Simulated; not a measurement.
A nudged elastic band was laid between two geometries of Cl$_{2}$GaH$_{3}$S (7 atoms, charge 0, multiplicity 1).

These are results of RKS CAM-B3LYP-D4/def2-SVP, not measurements.

```json
{
  "movable images": "9",
  "climbing image": "yes",
  "spring": "5.0 eV/Å²",
  "optimiser": "quadratic models (default)",
  "start path": "through a guess of the saddle point",
  "force threshold": "0.03 eV/Å",
  "iteration limit": "60",
  "end points": "relaxed"
}
```

Image 0:

```xyz
7
Properties=species:S:1:pos:R:3
Ga 0.036 0.132 0.231
H 0.477 1.075 1.376
Cl 1.378 -0.334 -1.408
Cl -2.057 -0.015 -0.325
S 0.166 -2.244 1.330
H 0.625 -2.778 0.178
H -1.126 -2.501 1.032
```

Image 10:

```xyz
7
Properties=species:S:1:pos:R:3
Ga 0.065 -0.900 -0.495
H -0.205 0.459 1.948
Cl 1.547 0.518 -1.059
Cl -1.981 -0.403 -0.834
S 0.646 -2.852 0.280
H -0.633 -3.269 0.395
H 0.061 -0.219 2.178
```

Problem. Which bonds break or form, and what moves?

Solution. Bonds broken: Ga1–H2, S5–H7. Bonds formed: H2–H7. Cl2GaH3S becomes Cl2GaHS + H2.

Problem. What energy profile does the band end with?

Solution. The forces met the threshold. The highest image is number 7 of 0 to 10, 1.30 eV above the first end and 1.29 eV above the last; the last end lies 0.01 eV above the first. A vibrational analysis at the climbing image gives one clearly imaginary mode, 1320i cm⁻¹: a first-order saddle point. The orbitals stay closed-shell, which can raise the energy where a bond breaks towards radicals; this wasn't checked here.

| image | path coordinate (Å) | energy (eV) | Ga1–H2 (Å) | S5–H7 (Å) | H2–H7 (Å) |
| --- | --- | --- | --- | --- | --- |
| 0 | 0.00 | 0.00 | 1.55 | 1.35 | 3.93 |
| 1 | 0.66 | 0.02 | 1.55 | 1.35 | 3.75 |
| 2 | 1.32 | 0.03 | 1.55 | 1.35 | 3.53 |
| 3 | 1.98 | 0.04 | 1.55 | 1.35 | 3.30 |
| 4 | 2.64 | 0.06 | 1.55 | 1.35 | 3.10 |
| 5 | 3.30 | 0.10 | 1.55 | 1.35 | 2.67 |
| 6 | 3.96 | 0.42 | 1.57 | 1.36 | 1.86 |
| 7 | 4.62 | 1.30 | 1.73 | 1.68 | 1.09 |
| 8 | 5.20 | 0.41 | 2.11 | 2.27 | 0.79 |
| 9 | 5.78 | 0.05 | 2.54 | 2.83 | 0.77 |
| 10 | 6.36 | 0.01 | 2.81 | 3.30 | 0.76 |

Problem. What is the geometry of the highest image?

Solution. 
```xyz
7
Properties=species:S:1:pos:R:3
Ga -0.041 -0.373 -0.153
H -0.059 -0.043 1.547
Cl 1.592 0.622 -1.099
Cl -2.029 -0.344 -0.941
S 0.554 -2.513 0.721
H -0.734 -2.918 0.778
H 0.216 -1.097 1.561
```

Problem. What are the harmonic wavenumbers there?

Solution. 1320i, 93, 119, 160, 283, 336, 404, 466, 598, 611, 952, 1237, 1466, 1672, 2709 cm⁻¹.

Run time: 3.5 min on 4 threads of Arm Neoverse V2, with other jobs on the host, peak memory 0.3 GiB.
